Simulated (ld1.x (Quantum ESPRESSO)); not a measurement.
## PBE PAW dataset for berkelium, scalar-relativistic all-electron reference.

The input file (ld1.x (Quantum ESPRESSO) 7.5):

```
&input
   title='Bk', zed=97., rel=1, dft='PBE', iswitch=3,
   config='[Rn] 5f9 6d0 7s1 7p0',
   nld=4, rlderiv=4.25, eminld=-3.0, emaxld=5.0, deld=0.02
 /
 &inputp
   pseudotype=3, lpaw=.true., tm=.true., lloc=-2, rcloc=2.55,
   nlcc=.true., rcore=1.05,
   which_augfun='PSQ', rmatch_augfun=1.45,
   file_pseudopw='Bk.UPF', file_wfcaegen='ae.wfc', file_wfcncgen='nc.wfc', file_beta='beta', file_chi='chi', file_wfcusgen='us.wfc'
 /
8
7S  1  0   1.00   0.00  2.00  2.60  0.0
7S  1  0   0.00  -0.30  2.00  2.60  0.0
7P  2  1   0.00   0.00  3.40  3.90  0.0
7P  2  1   0.00   0.60  3.40  3.90  0.0
6D  3  2   0.00   0.00  2.45  2.80  0.0
6D  3  2   0.00   0.10  2.45  2.80  0.0
5F  4  3   9.00   0.00  1.30  1.45  0.0
5F  4  3   0.00   0.40  1.30  1.45  0.0
 &test
   configts(1)='5f9 6d0 7s1 7p0'
 /
```

Command:

```bash
ld1.x < Bk.in > Bk.out
```

Output (shortened: banner, matrices, multipoles, cross overlaps and the repeated all-electron block are left out):

```
[... start of the log left out ...]
     s(7S/7S) =  1.000000  <r> =   3.6249  <r2> =   14.7637  r(max) =   3.1591
     s(7P/7P) =  1.000000  <r> =   5.0456  <r2> =   28.5752  r(max) =   4.4273

     ------------------------ End of All-electron run ------------------------

     --------------------- Generating PAW atomic setup --------------------

      Generating local potential from pseudized AE potential:
      Matching radius rcloc =   2.5500
      Enforcing V''(0)=0 (lloc=-2)

      Local pseudo, rcloc= 2.523 Estimated cut-off energy=     5.11 Ry

      Computing core charge for nlcc:

       r > 1.05 : true rho core
       r < 1.05 : rho core = a sin(br)/r    a=  21.96  b=   2.36

      Integrated core pseudo-charge :  19.07
      Wfc-us  7S rcutus= 2.586  Estimated cut-off energy=    17.77 Ry
      Wfc-us  7S rcutus= 2.586  Estimated cut-off energy=    18.14 Ry
      Wfc-us  7P rcutus= 3.859  Estimated cut-off energy=     4.85 Ry
      Wfc-us  7P rcutus= 3.859  Estimated cut-off energy=     6.56 Ry
      Wfc-us  6D rcutus= 2.788  Estimated cut-off energy=    14.55 Ry
      Wfc-us  6D rcutus= 2.788  Estimated cut-off energy=    16.54 Ry
      Wfc-us  5F rcutus= 1.455  Estimated cut-off energy=    74.55 Ry
      Wfc-us  5F rcutus= 1.455  Estimated cut-off energy=    82.73 Ry

     Required augmentation: PSQ   radius:    1.450000

 %%%%%%%%%%%%%%%%%%%%%%%%%%%%%%%%%%%%%%%%%%%%%%%%%%%%%%%%%%%%%%%%%%%%%%%%%%%%%%
     Error in routine find_q (1):
     problem finding q
 %%%%%%%%%%%%%%%%%%%%%%%%%%%%%%%%%%%%%%%%%%%%%%%%%%%%%%%%%%%%%%%%%%%%%%%%%%%%%%

     stopping ...
```

The run stopped because no Bessel wave vectors were found for the pseudised augmentation function at its matching radius.

The run took about 0.71 s on one core of a shared server CPU.
